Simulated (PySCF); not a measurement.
The vertical singlet excitations below were computed for one of the candidates. Method: PySCF 2.14.0, density-fitted response routines, TDDFT wB97X-D/def2-SVPD, vertical, gas phase, core orbitals frozen in the response. Geometries: GFN2-xTB, one conformer each.

```csv
state,E (eV),f
S1,6.01,0.036
S2,6.66,0.029
S3,7.30,0.017
S4,7.45,0.011
S5,7.64,0.158
S6,7.65,0.328
S7,7.80,0.039
S8,7.90,0.064
```

Orbital energies (eV): HOMO-3 -11.62, HOMO-2 -11.44, HOMO-1 -9.69, HOMO -8.71, LUMO 1.79, LUMO+1 2.23, LUMO+2 2.65.

Task: Which candidate is it? All have the formula C3H9NSi.
A. `C=N[SiH2]CC`
B. `C=CCN[SiH3]`
C. `C(C)(C)=N[SiH3]`
D. `C=CC[SiH2]N`
E. `[SiH3]/N=C\CC`

Result: B. Its S1 lies at 6.01 eV; the nearest of the others has S1 at 6.49 eV. S1 is HOMO→LUMO (88%). Löwdin shares by element: HOMO nitrogen 53%, silicon 10%, carbon 9% or more, hydrogen 6% or more (atoms not listed hold the other 22%); LUMO carbon 47%, silicon 17% (atoms not listed hold the other 36%). At the same level the other candidates give, for their lowest levels:
- `CC(C)=N[SiH3]`: 4.40 eV (f 0.000); 6.25 eV (f 0.032); 7.29 eV (f 0.058); 7.39 eV (f 0.001); 7.63 eV (f 0.186); T1 3.92 eV; HOMO -8.52, LUMO 1.50 eV
- `C=CC[SiH2]N`: 6.49 eV (f 0.108); 6.80 eV (f 0.250); 7.15 eV (f 0.042); 7.51 eV (f 0.027); 7.66 eV (f 0.016); T1 4.43 eV; HOMO -8.88, LUMO 1.76 eV
- `CC/C=N\[SiH3]`: 4.23 eV (f 0.001); 6.40 eV (f 0.018); 7.17 eV (f 0.071); 7.33 eV (f 0.023); 7.66 eV (f 0.142); T1 3.73 eV; HOMO -8.61, LUMO 1.29 eV
- `C=N[SiH2]CC`: 4.04 eV (f 0.000); 6.65 eV (f 0.015); 7.16 eV (f 0.172); 7.39 eV (f 0.028); 7.64 eV (f 0.042); T1 3.48 eV; HOMO -8.80, LUMO 1.06 eV

The values belong to the conformer `[CH2:1]=[CH:2][CH2:3][NH:4][SiH3:5]`: C1–C2–C3–N4 -127°, C2–C3–N4–Si5 -150°.
Triplets come from the Tamm–Dancoff approximation.

Time and hardware: 5 timed runs behind this (TDDFT wB97X-D/def2-SVPD; inputs of 14 atoms) took 22 to 77 s of wall time each (median 49 s), on one thread of various Arm Neoverse and Intel Xeon processors. The hosts were shared with other jobs.
